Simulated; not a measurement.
Values are calculated unless marked as measured or tabulated.
Neutral tennessine inside a hard spherical wall (all orbitals vanish at R), configuration held at [Rn] 5f14 6d10 7s2 7p5 and not refilled when levels cross. Code: a radial shooting solver on a logarithmic mesh with Libxc functionals. Model: scalar-relativistic Kohn-Sham, r2SCAN, spin-unpolarised, spherical densities, finite nucleus; meta-GGA in the generalised Kohn-Sham scheme; Fermi nuclear charge, rms radius 6.13 fm (estimated from 0.836 A^(1/3) + 0.57 fm). Eigenvalues in eV, with the zero of energy where the potential of the charges vanishes at infinity; a dash marks a level that is unbound or too diffuse for the functional's potential to be trusted. A positive occupied level is held by the wall or, in an anion where self-interaction has pushed it up, behind a barrier. The pressure on the wall is -dE/dV.

R (bohr),E (hartree),kinetic (hartree),e(6p),e(6d),e(7s),e(7p),"e(7d, empty)","e(6f, empty)",pressure (GPa)
free,-52895.7124,73115.553,-105.28,-32.058,-25.331,-6.386,-,-,0
20,-52895.7124,73115.553,-105.28,-32.058,-25.331,-6.386,-,-,< 0.0001
15,-52895.7124,73115.553,-105.28,-32.058,-25.331,-6.386,1.457,2.723,< 0.0001
10,-52895.7122,73115.556,-105.26,-32.042,-25.316,-6.373,2.465,5.477,0.00649
8,-52895.7093,73115.584,-105.12,-31.901,-25.186,-6.258,3.501,7.537,0.157
5,-52895.5272,73116.667,-102.00,-28.913,-22.580,-3.382,11.198,14.394,24.0
3.5,-52894.0103,73124.052,-92.157,-19.895,-14.240,9.193,35.198,28.449,534
3,-52891.6762,73134.775,-83.213,-11.727,-5.260,23.604,59.033,40.706,1920
2,-52862.7579,73250.225,-30.565,45.176,77.529,147.68,227.01,122.88,46600
1.5,-52770.7212,73570.202,68.065,171.60,294.79,432.09,560.73,292.07,383000

Time and hardware: 10 timed runs behind this took 0.17 to 0.21 s of wall time each (median 0.18 s), on one thread (processor not recorded).
